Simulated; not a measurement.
Geometry optimisation, RKS PBE0-D4/def2-SVP.

Input file:

```yaml
crystal:
  periodic: [false, false, false]
  atoms:
    - { symbol: "N", position_ang: [0.0578, 2.3768, -0.7718] }
    - { symbol: C, position_ang: [-0.0252, 1.0452, -0.2984] }
    - { symbol: C, position_ang: [-0.0808, -0.0785, 0.0905] }
    - { symbol: Si, position_ang: [-0.0243, -1.8183, 0.7429] }
    - { symbol: H, position_ang: [0.76456, 2.97973, -0.41509] }
    - { symbol: H, position_ang: [-0.84739, 2.93524, -0.70873] }
    - { symbol: H, position_ang: [1.301, -2.3867, 0.8485] }
    - { symbol: H, position_ang: [-0.847, -2.6807, -0.1726] }
    - { symbol: H, position_ang: [-0.7172, -1.8653, 2.136] }
basis:
  gaussian: { orbitals: def2-SVP }
hamiltonian:
  xc: pbe0
  dispersion: d4
relax:
  f_tol: 0.015
  max_steps: 40
output:
  orbitals: {}
```

Run as:

```bash
$ dft run input.yaml --threads 1 --pin off --max-ram 2048MiB --backend cpu --events-out ev --progress --plain --runs-dir out
```

Task: Where does it end, and by what steps?

Result: The run converged. After 6 steps the energy has fallen by 0.392 eV; H6 moved furthest, 0.10 Å.

| step | energy less start (eV) | largest force component (eV/Å) | accepted |
| --- | --- | --- | --- |
| 0 | 0.0000 | 6.414 | yes |
| 1 | -0.3497 | 1.022 | yes |
| 2 | -0.3832 | 0.225 | yes |
| 3 | -0.3882 | 0.122 | yes |
| 4 | -0.3917 | 0.126 | yes |
| 5 | -0.3918 | 0.124 | yes |
| 6 | -0.3921 | 0.010 | yes |

```xyz
9
Properties=species:S:1:pos:R:3
N 0.021 2.340 -0.722
C -0.019 1.094 -0.244
C -0.048 -0.062 0.156
Si -0.080 -1.781 0.741
H 0.812 2.912 -0.447
H -0.857 2.847 -0.758
H 1.317 -2.306 0.823
H -0.862 -2.644 -0.196
H -0.703 -1.892 2.097
```

The run took 29 s on 1 thread of Intel(R) Xeon(R) Processor @ 2.70GHz, on a shared host, peak memory 0.17 GiB.
